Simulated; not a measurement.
System: 3-methoxyprop-1-en-2-ylsilane, C₄H₁₀OSi (charge 0, singlet). 
Geometry from a B3LYP-D3(BJ)/def2-TZVP optimisation:
```
C
H 1 1.1023
H 1 1.1023 2 106.19
O 1 1.4082 2 109.96 3 118.92
C 4 1.4103 1 112.79 2 -58.29
H 5 1.0887 4 107.31 1 -180.00
H 5 1.0976 6 109.06 4 -120.84
H 5 1.0976 6 109.06 7 -118.33
C 1 1.5021 2 109.38 3 -117.93
C 9 1.3328 1 122.00 2 -122.04
H 10 1.0831 9 121.41 1 0.00
H 10 1.0831 11 117.14 9 180.00
Si 9 1.8704 10 120.46 11 -180.00
H 13 1.4798 9 109.08 10 0.00
H 13 1.4846 14 109.53 12 -121.35
H 13 1.4846 14 109.53 15 -117.31
```

Total electronic energies in hartree. Correlated levels leave the core frozen unless marked. No spin-orbit coupling. No relativistic terms. CBS marks a two-point X^-3 extrapolation of the correlation energy; Hartree-Fock from the larger set.

```json
[
 {"level": "revPBE/def2-TZVPD", "program": "unnamed code", "energy (Eh)": "-523.07269"},
 {"level": "B3LYP-D3(BJ)/def2-TZVPD", "program": "unnamed code + dftd3", "energy (Eh)": "(withheld)"},
 {"level": "PBE0/6-31G*", "program": "unnamed code", "energy (Eh)": "-522.68770"},
 {"level": "r2SCAN0-D4/def2-TZVPD", "program": "unnamed code + dftd4", "energy (Eh)": "-523.01825"},
 {"level": "r2SCAN0/def2-TZVPD", "program": "unnamed code", "energy (Eh)": "-523.01443"},
 {"level": "LC-wPBE/def2-TZVPD", "program": "unnamed code", "energy (Eh)": "-522.97090"},
 {"level": "MP2/6-31G*", "program": "unnamed code", "energy (Eh)": "-521.79037"},
 {"level": "RI-MP2/cc-pV(T+d)Z", "program": "unnamed code", "energy (Eh)": "-522.18047"},
 {"level": "SCS-MP2/6-31G", "program": "unnamed code", "energy (Eh)": "-521.41372"},
 {"level": "SCS-MP2/cc-pVTZ", "program": "unnamed code", "energy (Eh)": "-522.18457"},
 {"level": "SCS-MP2/cc-pwCVTZ", "program": "unnamed code", "energy (Eh)": "-522.20475"},
 {"level": "CCSD/cc-pV(T+d)Z", "program": "unnamed code", "energy (Eh)": "-522.24088"},
 {"level": "CCSD/cc-pVTZ", "program": "unnamed code", "energy (Eh)": "-522.23776"},
 {"level": "CCSD/cc-pwCVTZ", "program": "unnamed code", "energy (Eh)": "-522.25505"},
 {"level": "CCSD(T)/CBS(cc-pV(T+d)Z,cc-pV(Q+d)Z)", "program": "unnamed code", "energy (Eh)": "-522.4134"}
]
```

**Question.** Fill in the missing entries.

**Answer.** 
- B3LYP-D3(BJ)/def2-TZVPD, energy (Eh): -523.26466
